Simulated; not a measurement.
Values are calculated unless marked as measured or tabulated.
The fermium ion Fm4.75+, 95.25 electrons, occupied as [Xe] 4f14 5d10 5f(up 5.5, down 5.5) 6p6 6s(up 0.25, down 0) (fractional occupations, a model configuration). Code: a radial shooting solver on a logarithmic mesh with Libxc functionals. Model: scalar-relativistic Kohn-Sham, PBE, spin-polarised, spherical densities, point nucleus.

Unscreened Slater integrals over Kohn-Sham orbitals (cm^-1). They are taken over the spin-up orbitals.

| integral | value |
|---|---|
| F0(5f,5f) | 195990 |
| F2(5f,5f) | 98496 |
| F4(5f,5f) | 64721 |
| F6(5f,5f) | 47671 |
| F0(5f,6p) | 151790 |
| F2(5f,6p) | 66185 |
| G2(5f,6p) | 40112 |
| G4(5f,6p) | 30374 |
| F0(5f,6s) | 174390 |
| G3(5f,6s) | 52767 |
| F0(5f,5d) | 223330 |
| F2(5f,5d) | 108950 |
| F4(5f,5d) | 71172 |
| G1(5f,5d) | 131880 |
| G3(5f,5d) | 81919 |
| G5(5f,5d) | 58640 |
| F0(6p,6p) | 133120 |
| F2(6p,6p) | 73444 |
| F0(6p,6s) | 144840 |
| G1(6p,6s) | 89399 |
| F0(6p,5d) | 161610 |
| F2(6p,5d) | 54470 |
| G1(6p,5d) | 15460 |
| G3(6p,5d) | 14987 |
| F0(6s,6s) | 162320 |
| F0(6s,5d) | 190390 |
| G2(6s,5d) | 33182 |
| F0(5d,5d) | 266130 |
| F2(5d,5d) | 140760 |
| F4(5d,5d) | 96139 |

Derived for the open shells (J is the average intra-shell exchange parameter used in DFT+U). 5f: F4/F2 = 0.657, F6/F2 = 0.484, J = (286 F2 + 195 F4 + 250 F6)/6435 = 8191 cm^-1.

The calculation behind this took 0.4 s on one thread (processor not recorded).
